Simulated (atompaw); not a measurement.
## Be (Z = 4): PAW (atompaw) pseudisation with PBE, scalar-relativistic reference atom.

beryllium (Be), PAW, made with atompaw 4.2.0.5 (PBE, scalar-relativistic). Core [He], reference 2s1.75 2p0.25. Waves: 2s (bound): rc 3.00 bohr; 2s channel at -0.05 Ry: rc 1.70 bohr; 2p (bound): rc 3.00 bohr; 2p channel at 0.55 Ry: rc 3.00 bohr; 3d channel at 0.3 Ry: rc 3.00 bohr; 3d channel at 1.15 Ry: rc 3.00 bohr. Local part: troulliermartins scheme with l = 3 at 0 Ry, radius 2.55 bohr. Core correction: smooth core density matched at 2.35 bohr. Augmentation charge: sinc compensation charge, radius 2.80 bohr; PAW radius 3.00 bohr; waves and projectors: modrrkj vanderbiltortho.

All-electron outer shells of the reference configuration (PBE, scalar-relativistic, ld1.x):

```csv
shell,level (eV),outermost node (bohr),outermost maximum (bohr)
1s,-106.59,–,0.27
2s,-5.77,0.59,2.04
2p,-2.16,–,2.28
```

Q: Does this generation succeed?

A: No. atompaw 4.2.0.5 stopped with "atompaw: The overlap operator has at least one negative eigenvalue!": the overlap operator built from these waves and projectors is not positive definite.

Run time: the atompaw run behind this lasted 0.44 s of wall time on one thread (processor not recorded).
